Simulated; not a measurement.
Values are calculated unless marked as measured or tabulated.
Species: the bohrium ion Bh+. Configuration: [Rn] 5f14 6d5.5 7s0.5 (fractional occupations, a model configuration).

Level of theory: scalar-relativistic Kohn-Sham, PBEsol, spin-unpolarised, spherical densities, finite nucleus; Fermi nuclear charge, rms radius 5.97 fm (estimated from 0.836 A^(1/3) + 0.57 fm) (a radial shooting solver on a logarithmic mesh with Libxc functionals).

Energy parts (eV):
| part | energy |
|---|---|
| total | -1128458.07 |
| kinetic | 1438988.02 |
| electron-nucleus | -2958161.34 |
| Hartree | 407472.85 |
| exchange-correlation | -16757.60 |

Orbitals (lengths in bohr, moments of r in powers of bohr; r(max) is where P^2 peaks):
orbital  occ.  eigenvalue (eV)    r(max)
1s          2        -169818.7  0.005942
2s          2        -33813.59   0.03749
2p          6        -26214.58   0.03390
3s          2        -8944.121    0.1077
3p          6        -6901.380    0.1147
3d         10        -5535.216   0.09467
4s          2        -2486.341    0.2386
4p          6        -1823.815    0.2633
4d         10        -1303.414    0.2658
4f         14        -801.6195    0.2250
5s          2        -614.9315    0.4789
5p          6        -397.4679    0.5430
5d         10        -212.5999    0.6002
5f         14         -43.3022    0.6860
6s          2        -104.6748    0.9748
6p          6         -51.0001     1.189
6d        5.5         -11.5474     1.657
7s        0.5         -14.0436     2.390

The highest occupied level is 6d at -11.547 eV. Summed over all electrons, <r^2> = 69.50 bohr^2, which gives a Langevin (diamagnetic) susceptibility term of -55 x 10^-6 cm^3/mol. The electron density at the nucleus is 2.563e+07 e/bohr^3 (large components only). The density falls to 0.001 e/bohr^3 at r = 4.29 bohr.

Cost: the run behind this took 0.21 s of wall time on one thread (processor not recorded).
